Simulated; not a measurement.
`B/C=C(/B)CF` + `CBCl` → `BCBCl` + `B/C=C/CF`  (formal exchange of groups at a B–C bond)

Computed with an electronic-structure code on PBE0-D4/def2-TZVP structures; ΔE is electronic, products minus reactants. CBS: MP2 limit from def2 TZ/QZ plus the TZ coupled-cluster correction, frozen cores. Double bonds are as drawn, so ΔE can hold a change between cis and trans. DFT in def2-TZVPP. B3LYP here is the variant with VWN-RPA as its local correlation; programs differ in this. Each species was taken in one conformer, which may not be the lowest. Close contacts that the SMILES don't draw, and that count in the energies: F···B 1.81 Å in `B/C=C(/B)CF`.

```tsv
level	ΔE (kJ/mol)	difference from CCSD(T)/CBS
PBE-D4	21.7	8.1
r2SCAN-D4	21.7	8.1
B3LYP-D4	15.2	1.6
ωB97X-V	15.7	2.1
ωB97M-V	17.7	4.1
PBE	18.9	5.3
r2SCAN	21.0	7.4
PBE0	14.5	0.9
B3LYP	10.7	-2.9
MP2/def2-TZVPP	14.9	1.3
SCS-MP2/def2-TZVPP	10.9	-2.7
CCSD/def2-TZVPP	10.3	-3.3
CCSD(T)/def2-TZVPP	14.7	1.1
HF/def2-QZVPP	-8.0	-21.6
MP2/def2-QZVPP	14.2	0.6
MP2/CBS(def2)	13.9	0.3
CCSD(T)/CBS	13.6	0
```

Largest T1 diagnostic among the species: 0.013.

From PBE to PBE0 (25 % exact exchange), in def2-TZVPP and without D4, ΔE moves by −4.4 kJ/mol. In def2-TZVPP, CCSD(T) changes the Hartree–Fock value by +22.3 kJ/mol (the triples alone add +4.4 kJ/mol) and MP2 changes it by +22.6 kJ/mol.

CCSD(T)/CBS has its own doubt, a few kJ/mol and more with outer-core shells, so smaller differences from it don't rank the levels.

Wall times of runs on species here (7 to 13 atoms): PBE-D4/def2-TZVPP single point (4 runs), 1.8 to 3.1 s each; r2SCAN-D4/def2-TZVPP single point (4 runs), 2.8 to 6 s each; MP2/def2-QZVPP single point (4 runs), 9 to 37 s each; CCSD(T)/def2-TZVPP single point (4 runs), 13 s to 5.2 min each. They ran on 2 to 4 threads of Arm Neoverse V1 (where recorded). Some hosts were shared, and the program was a development build.
